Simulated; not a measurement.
An input meant for the cluster PbS2⁻ (charge -1, doublet; atoms displaced at random, 0.15 Å in each coordinate).

```yaml
crystal:
  periodic: [false, false, false]
  atoms:
    - {symbol: Pb, position_ang: [-0.172965, 0.229515, 0.702257]}
    - {symbol: S, position_ang: [-2.029000, -0.962348, -1.261377]}
    - {symbol: S, position_ang: [2.492690, 0.644774, 0.546532]}
basis:
  gaussian: {orbitals: x2c-TZVPPall}
total_charge: -1
magnetization: {spin_polarized: true, initial_magnetization: 11}
hamiltonian: {xc: {name: r2SCAN50}, dispersion: d3bj}
scf: {lower_state_search: off}
output: {forces: true}
```

```sh
$ dft run in.yaml --threads 4 --pin off --events-out ev --progress --plain --max-ram 3916MiB
```

Output, abridged:

```
Warning: the engine holds no damping parameters fitted to this dispersion correction and functional, so the run takes those fitted to r2scan50 beside the three-body term, which d3bj leaves out (hamiltonian.dispersion, under Limitations)
Functional definition: r2SCAN50
1368 factors; integrals over basis functions are off by at most 1.3e-3 eV
mean field evaluation 1: about -590134.0830 eV, gradient 2.5e1 eV
mean field evaluation 2: about -590132.5541 eV, gradient 3.6e1 eV
mean field evaluation 4: about -590139.9502 eV, gradient 4.8e0 eV
mean field evaluation 8: about -590140.5474 eV, gradient 1.0e0 eV
mean field evaluation 16: about -590140.7044 eV, gradient 1.3e-1 eV
mean field evaluation 32: about -590140.7105 eV, gradient 1.1e-2 eV
mean field evaluation 64: about -590140.7161 eV, gradient 3.9e-2 eV
mean field -590140.72933736 eV, -21687.2717913947 hartree, gradient 2.9e-6 eV, S^2 35.755693; 0 other end points of the search recorded, 0 dependent functions left out
reference -590140.72934397 eV, -21687.2717916376 hartree; 63, 52 occupied and 104, 115 virtual orbitals, 1368 factors
Total energy: -590140.76596745 eV, -21687.2731375258 hartree
Relativity: scalar
Atom 0 at    -0.172965     0.229515     0.702257 Å, force    -0.323427     0.125968     0.423680 eV/Å
Atom 1 at    -2.029000    -0.962348    -1.261377 Å, force    -0.653491    -0.336230    -0.499916 eV/Å
Atom 2 at     2.492690     0.644774     0.546532 Å, force     0.976917     0.210262     0.076236 eV/Å
Dipole moment:     0.215302    -0.422399    -1.059109 e Å
Checks for a lower state left out: stability, starts, cluster_reference, orbital_swaps, neighbouring_geometries, increment
```

(1) What is wrong with this run?

## Answers

(1) The spin is set far too high (11 unpaired electrons typed, 1 in the doublet as meant). Self-consistency was reached. The result belongs to that input, not to the species as meant. The highest occupied level of an anion often lies above zero with these methods, and sets without diffuse functions describe the outer electron poorly.

The run behind this (3 atoms in its input) took 66 s of wall time on 4 threads of Arm Neoverse V2. The host was shared, and the program was a development build.
